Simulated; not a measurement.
The francium ion Fr73+, configuration [Ne] 3s2 3p2 (the NIST ground configuration). Calculated with a radial shooting solver on a logarithmic mesh with Libxc functionals: scalar-relativistic Kohn-Sham, LDA (Slater exchange, VWN5 correlation), spin-polarised, spherical densities, finite nucleus; open shells are filled with parallel spins first (spin-orbit coupling, left out, can overturn this in heavy ions); Fermi nuclear charge, rms radius 5.6951 fm.

Unscreened Slater integrals over Kohn-Sham orbitals (cm^-1). They are taken over the spin-up orbitals.

integral,value
"F0(3p,3p)",1324800
"F2(3p,3p)",658640
"F0(3p,3s)",1320600
"G1(3p,3s)",856070
"F0(3p,2p)",1752900
"F2(3p,2p)",458850
"G0(3p,2p)",185770
"G2(3p,2p)",206140
"F0(3p,2s)",1714000
"G1(3p,2s)",147230
"F0(3s,3s)",1319800
"F0(3s,2p)",1721800
"G1(3s,2p)",184790
"F0(3s,2s)",1697800
"G0(3s,2s)",150340
"F0(2p,2p)",3546400
"F2(2p,2p)",1670600
"F0(2p,2s)",3348300
"G1(2p,2s)",1938200
"F0(2s,2s)",3228200

Derived for the open shells (J is the average intra-shell exchange parameter used in DFT+U). 3p: J = F2/5 = 131700 cm^-1.

The calculation behind this took 0.11 s (wall time) on one thread (processor not recorded).
